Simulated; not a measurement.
Cf, 98 electrons, occupied as [Rn] 5f10 7s2 (the NIST ground configuration).

Method: scalar-relativistic Kohn-Sham, PBE, spin-polarised, spherical densities, finite nucleus; open shells are filled with parallel spins first (spin-orbit coupling, left out, can overturn this in heavy ions); Fermi nuclear charge, rms radius 5.84 fm (estimated from 0.836 A^(1/3) + 0.57 fm); computed with a radial shooting solver on a logarithmic mesh with Libxc functionals.

Energy parts (hartree):
total: -32913.0336
kinetic: 39784.3034
electron-nucleus: -84312.1007
Hartree: 12144.7182
exchange-correlation: -529.9545

Orbitals (lengths in bohr, moments of r in powers of bohr; <r^-3> diverges for s and p1/2):
orbital	occ.	eigenvalue (hartree)	<r^-3>	<1/r>	<r^4>
1s down	1	-4979.017	-	138.0	1.389e-07
1s up	1	-4979.017	-	138.0	1.389e-07
2s up	1	-954.2836	-	32.58	0.00001841
2s down	1	-954.2830	-	32.58	0.00001840
2p up	3	-774.2225	62450	26.21	0.00001794
2p down	3	-774.2219	62450	26.21	0.00001794
3s up	1	-245.7472	-	11.93	0.0006471
3s down	1	-245.7286	-	11.94	0.0006470
3p up	3	-196.4805	15530	10.16	0.0008122
3p down	3	-196.4607	15530	10.17	0.0008121
3d up	5	-157.7459	1622	9.355	0.0006331
3d down	5	-157.7303	1623	9.355	0.0006330
4s up	1	-64.84095	-	5.229	0.01265
4s down	1	-64.82914	-	5.228	0.01265
4p up	3	-48.78377	4223	4.521	0.01816
4p down	3	-48.77407	4222	4.520	0.01816
4d up	5	-34.03676	407.2	4.080	0.02241
4d down	5	-34.02588	407.1	4.080	0.02239
4f up	7	-18.93642	93.37	3.742	0.02337
4f down	7	-18.91875	93.36	3.742	0.02333
5s up	1	-14.77107	-	2.405	0.2110
5s down	1	-14.71432	-	2.410	0.2099
5p up	3	-9.66752	1067	2.052	0.3556
5p down	3	-9.59442	1073	2.056	0.3535
5d up	5	-4.68437	85.83	1.719	0.6950
5d down	5	-4.59825	86.35	1.723	0.6930
6s up	1	-2.09510	-	1.020	5.164
6s down	1	-2.01741	-	1.013	5.324
6p up	3	-0.91222	159.7	0.7837	14.60
6p down	3	-0.85773	153.4	0.7718	15.60
5f up	7	-0.18596	9.689	1.141	7.977
7s up	1	-0.14898	-	0.3194	488.7
7s down	1	-0.14201	-	0.3118	536.6
5f down	3	-0.10432	9.405	1.119	11.63

The highest occupied level is 5f down at -2.839 eV. Spin moment in Bohr magnetons: 4. The density falls to 0.001 e/bohr^3 at r = 5.08 bohr.

Cost: the calculation behind this took 0.3 s on one thread (processor not recorded).
